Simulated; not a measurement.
A set of 12 reactions (isomerisation), with CCSD(T)/CBS values in kJ/mol:

| reaction | ΔE |
| --- | --- |
| `[CH3][AlH][CH2]N[SiH3]` → `C[SiH](C)[AlH][NH2]` | -137.9 |
| `OC(O)=C[SiH3]` → `[SiH3]OC1CO1` | 6.0 |
| `C=C(C)SC` → `C=C(C)CS` | -7.1 |
| `C=C(C)SC` → `C=CCCS` | 9.8 |
| `C[C@@H]1CC[C@H](C)C1` → `C[C@@H]1CCC[C@@H]1C` | 4.1 |
| `COCCOC(C)=O` → `OCC1OCCCO1` | 30.6 |
| `[SiH3]O/C=[CH]\[GaH2]` → `C=[CH][Ga]([OH])[SiH3]` | -59.6 |
| `C[SiH2]C(F)(F)Cl` → `CC[Si](F)(F)Cl` | -574.3 |
| `COCSS` → `CC(O)(S)S` | -36.2 |
| `COCC(F)(F)F` → `CC(F)OC(F)F` | -42.5 |
| `CO[SiH](C)N` → `C[Si](C)(N)O` | -107.0 |
| `O[SiH](O)[SiH2]Cl` → `O[SiH2]O[SiH2]Cl` | -132.5 |

Calculated with an electronic-structure code (gas phase, PBE0-D4/def2-TZVP geometries, no zero-point term in ΔE). CCSD(T)/CBS adds triple-zeta CCSD(T) − MP2 to the extrapolated MP2 energy (def2 sets, frozen cores). DFT in def2-TZVPP. B3LYP here is the variant with VWN-RPA as its local correlation; programs differ in this. For Ga outer-core shells are correlated without core-valence functions, which leaves a few kJ/mol of doubt a bond. Scalar relativity is left out up to krypton. One conformer a species, not always the lowest. Close contacts that the SMILES don't draw, and that count in the energies: H···Ga 2.02 Å in `[SiH3]O/C=[CH]\[GaH2]`.

**Question.** Give the mean, mean absolute and largest difference (level minus CCSD(T)/CBS, kJ/mol) for: PBE0-D4, B3LYP-D4, B2PLYP, r2SCAN, PBE0, B3LYP, HF/def2-TZVPP, SCS-MP2/def2-TZVPP, CCSD/def2-TZVPP, CCSD(T)/def2-TZVPP, HF/def2-QZVPP, MP2/def2-QZVPP, HF/CBS(def2), CCSD/CBS(def2). (Estimate.)

**Answer.** The calculation gave: 
| level | mean | mean absolute | largest |
| --- | --- | --- | --- |
| PBE0-D4 | 6.6 | 7.0 | 28.6 |
| B3LYP-D4 | 8.2 | 8.2 | 22.6 |
| B2PLYP | 4.6 | 5.4 | 21.1 |
| r2SCAN | 7.0 | 7.6 | 21.9 |
| PBE0 | 6.9 | 7.7 | 29.4 |
| B3LYP | 8.7 | 9.7 | 29.3 |
| HF/def2-TZVPP | 2.3 | 10.3 | 25.6 |
| SCS-MP2/def2-TZVPP | -0.3 | 4.1 | -11.6 |
| CCSD/def2-TZVPP | -0.4 | 2.4 | -4.6 |
| CCSD(T)/def2-TZVPP | 0.9 | 2.2 | 8.3 |
| HF/def2-QZVPP | 2.0 | 11.3 | -28.3 |
| MP2/def2-QZVPP | -2.9 | 4.9 | -19.9 |
| HF/CBS(def2) | 1.9 | 11.4 | -28.7 |
| CCSD/CBS(def2) | -1.3 | 2.1 | -7.3 |

The largest T1 diagnostic in the set is 0.014, for `C=[CH][Ga]([OH])[SiH3]` (customary mark 0.02).

CCSD(T)/CBS is a level of theory with its own doubt, and the functionals carry their triple-zeta basis error, so these figures describe this set and don't rank the functionals.

Wall times of runs on species here (10 to 21 atoms): PBE0-D4/def2-TZVPP single point (23 runs), 1.9 to 7 s each on 2 to 4 threads, plus one NVIDIA H100 GPU for 5 of the runs; MP2/def2-QZVPP single point (23 runs), 3.5 to 44 s each on 2 to 4 threads, plus one NVIDIA H100 GPU for 5 of the runs; PBE0-D4/def2-TZVP relaxation (23 runs), 12 s to 2 min each on 2 to 4 threads, plus one NVIDIA H100 GPU for 5 of the runs; PBE0-D4/def2-TZVP vibrational analysis (12 runs), 86 s to 9 min each on 4 threads. They ran on various AMD EPYC, Arm Neoverse and Intel Xeon processors (where recorded). Some hosts and some GPUs were shared with other jobs. The program was a development build.
